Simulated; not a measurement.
Q: Species: the curium ion Cm12+. Configuration: [Hg] 5f2 6p2 (the NIST ground configuration). All-electron calculation, Dirac Kohn-Sham, LB94 model potential, spin-unpolarised, spherical densities, finite nucleus; open shells fill j = l - 1/2 first; Fermi nuclear charge, rms radius 5.8153 fm. Program: a radial shooting solver on a logarithmic mesh with Libxc functionals. Some entries of the table are withheld. Estimate them.

orbital  occ.  eigenvalue (Ry)  <r^2> (bohr^2)
1s1/2       2        -9478.149       0.0002313
2s1/2       2        -1813.888        0.003379
2p1/2       2              (1)        0.002298
2p3/2       4              (2)        0.003457
3s1/2       2        -476.5775         0.02189
3p1/2       2              (3)         0.01953
3p3/2       4              (4)         0.02557
3d3/2       4        -323.7053             (5)
3d5/2       6        -307.5343             (6)
4s1/2       2        -136.1354          0.1008
4p1/2       2        -123.5416         0.09977
4p3/2       4        -101.8827          0.1262
4d3/2       4        -81.63433          0.1240
4d5/2       6        -77.69851          0.1321
4f5/2       6              (7)          0.1219
4f7/2       8              (8)          0.1258
5s1/2       2        -42.70652          0.4135
5p1/2       2        -37.58824          0.4417
5p3/2       4        -31.96884          0.5551
5d3/2       4        -24.31604          0.6617
5d5/2       6        -23.44485          0.7030
6s1/2       2        -17.66370           1.591
6p1/2       2        -15.79745           1.786
5f5/2       2              (9)           1.052
5f7/2       0             (10)           1.079
6p3/2       0        -14.29199           2.159

A: 
(1) 2p1/2 eigenvalue (Ry): -1755.807
(2) 2p3/2 eigenvalue (Ry): -1405.011
(3) 3p1/2 eigenvalue (Ry): -449.2676
(4) 3p3/2 eigenvalue (Ry): -367.6049
(5) 3d3/2 <r^2> (bohr^2): 0.01908
(6) 3d5/2 <r^2> (bohr^2): 0.02068
(7) 4f5/2 eigenvalue (Ry): -51.09724
(8) 4f7/2 eigenvalue (Ry): -50.02497
(9) 5f5/2 eigenvalue (Ry): -14.78723
(10) 5f7/2 eigenvalue (Ry): -14.62700

Cost: the calculation behind this took 0.24 s of wall time on one thread (processor not recorded).
